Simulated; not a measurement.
Species: Rb2+. Configuration: [Ar] 3d10 4s2 4p5.

Calculated with a radial shooting solver on a logarithmic mesh with Libxc functionals: scalar-relativistic Kohn-Sham, LDA (Slater exchange, VWN5 correlation), spin-polarised, spherical densities, finite nucleus; open shells are filled with parallel spins first (spin-orbit coupling, left out, can overturn this in heavy ions); Fermi nuclear charge, rms radius 4.2036 fm.

Energy parts (hartree):
total: -2976.46438
kinetic: 3047.37544
electron-nucleus: -7151.94101
Hartree: 1224.61949
exchange-correlation: -96.51830

Orbitals (lengths in bohr, moments of r in powers of bohr):
orbital  occ.  eigenvalue (hartree)   <1/r>
1s up       1             -552.3506   37.83
1s down     1             -552.3467   37.83
2s up       1             -74.44267   8.420
2s down     1             -74.44003   8.420
2p up       3             -66.13887   8.236
2p down     3             -66.13521   8.235
3s up       1             -11.65327   2.805
3s down     1             -11.64826   2.805
3p up       3              -8.98997   2.653
3p down     3              -8.98437   2.654
3d up       5              -4.56846   2.391
3d down     5              -4.56194   2.392
4s up       1              -1.87250  0.9453
4s down     1              -1.84001  0.9453
4p up       3              -1.26043  0.8114
4p down     2              -1.22924  0.8087
5s up       0              -0.48366  0.3661
4d up       0              -0.48129  0.5158
5s down     0              -0.47605  0.3617
4d down     0              -0.46145  0.5034

The highest occupied level is 4p down at -33.449 eV. The electron density at the nucleus is 5.554e+04 e/bohr^3 (large components only). Spin moment in Bohr magnetons: 1. Summed over all electrons, <r^2> = 26.04 bohr^2, which gives a Langevin (diamagnetic) susceptibility term of -20.6 x 10^-6 cm^3/mol. The density falls to 0.001 e/bohr^3 at r = 3.41 bohr.

The calculation behind this took 0.13 s of wall time on one thread (processor not recorded).
